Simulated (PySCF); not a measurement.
Gas-phase reaction: H₂O₂ + 3 SnHCl ⇌ SnHCl₃ + 2 SnO + 4 H

Energies from PySCF, thermal terms from the rigid-rotor harmonic-oscillator model, ideal gas at 1 bar. † marks an energy on the PBE0/def2-TZVP geometry and frequencies. MP2 freezes the core. Open shells (unrestricted): H (multiplicity 2); the rest are closed-shell singlets. B3LYP is the form with VWN-RPA correlation. Sn: scalar-relativistic def2 core potential, no spin-orbit coupling. SnHCl, SnHCl₃: computed as isolated molecules; such fragments, hydroxides, amides, oligomers or adducts are transient or little studied in the gas. MP2 isn't extrapolated to the basis-set limit.

| level | ΔH°(298 K), kJ |
|---|---|
| B3LYP/def2-TZVP† | ? |
| BLYP/def2-TZVP† | 651 |
| MP2/def2-SVP† | ? |
| MP2/def2-TZVPP† | ? |
| PBE/def2-TZVP† | 626 |
| PBE0/def2-QZVP† | 671 |

Complete the blanks.


- B3LYP/def2-TZVP†, ΔH°(298 K), kJ: 697
- MP2/def2-SVP†, ΔH°(298 K), kJ: 477
- MP2/def2-TZVPP†, ΔH°(298 K), kJ: 506
